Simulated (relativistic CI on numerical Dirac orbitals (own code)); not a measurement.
Computed by Dirac-Coulomb-Breit CI, KLI orbitals optimised for each configuration, a model potential for QED, unscaled Slater integrals (own radial code, finite nucleus).

CI space (outside the closed core [Ar] 3d10): 4s2.4p6.4d, 4s2.4p6.4f, 4s2.4p5.4d2, 4s2.4p5.4d.4f, 4s.4p6.4d2, 4s.4p6.4d.4f, 4s2.4p6.5s, 4s2.4p6.5p, 4s2.4p6.5d, 4p6.4d2.4f, 4s2.4p5.4d.5s, 4s2.4p6.5f, 4s.4p6.4f.5s, 4s2.4p5.4d.5p, 4s2.4p6.5g, 4s2.4p5.4d.5d, 4s.4p6.4d.5s, 4p6.4d3, 4p5.4d4, 4p5.4d3.4f, 4p6.4d.4f2, 4p6.4f3, 4p5.4d2.4f2, 4p5.4d.4f3, 4p6.4f2.5s, 4s.4p6.4f2, 4s.4p5.4f3, 4s.4p6.4f.5p, 4s.4p5.4f2.5p, 4p6.4f2.5p. Double excitations out of closed p, d and f shells are left out; levels of such configurations are missing from the list, as are those of other unlisted configurations, and high levels can miss mixing partners. These lack a partner that the ground configuration has and come out too high: 4s2.4p5.4d.5s, 4s2.4p5.4d.5p, 4s2.4p5.4d.5d, 4s2.4p6.5d, 4s2.4p6.5f.

At this charge energies of transitions that change n are usually good to better than 1 %, and those within a shell (Δn = 0) to a few per cent.

Outline of the computed level scheme of Th LIV. Lowest level of each configuration: 4s2.4p6.4d 2D_3/2 at 0.000 eV; 4s2.4p5.4d2 4D°_3/2 at 212.369 eV; 4s2.4p6.4f 2F°_7/2 at 319.320 eV; 4s2.4p5.4d.4f 4G_5/2 at 513.616 eV.

Some strong electric-dipole decays among the lowest 45 levels: 4s2.4p5.4d2 2D°_3/2 → 4s2.4p6.4d 2D_3/2 (1.2e+13 s⁻¹); 4s2.4p5.4d2 2P°_1/2 → 4s2.4p6.4d 2D_3/2 (5.5e+12 s⁻¹); 4s2.4p6.4f 2F°_5/2 → 4s2.4p6.4d 2D_3/2 (3.2e+12 s⁻¹); 4s2.4p5.4d2 2D°_5/2 → 4s2.4p6.4d 2D_5/2 (2.5e+12 s⁻¹); 4s2.4p5.4d2 2P°_1/2 → 4s2.4p6.4d 2D_3/2 (2.2e+12 s⁻¹); 4s2.4p5.4d2 4G°_5/2 → 4s2.4p6.4d 2D_3/2 (2.2e+12 s⁻¹); 4s2.4p5.4d2 2P°_3/2 → 4s2.4p6.4d 2D_5/2 (1.9e+12 s⁻¹); 4s2.4p5.4d2 2D°_3/2 → 4s2.4p6.4d 2D_3/2 (1.7e+12 s⁻¹).

LS names give the leading component of a level, which can be under half, so a name can repeat, a term be missing and a line seem to break the LS rules.

Time and hardware: the calculation behind this took 25 s of wall time on one thread of Arm Neoverse N1. The host was shared with other jobs, which can slow a run.
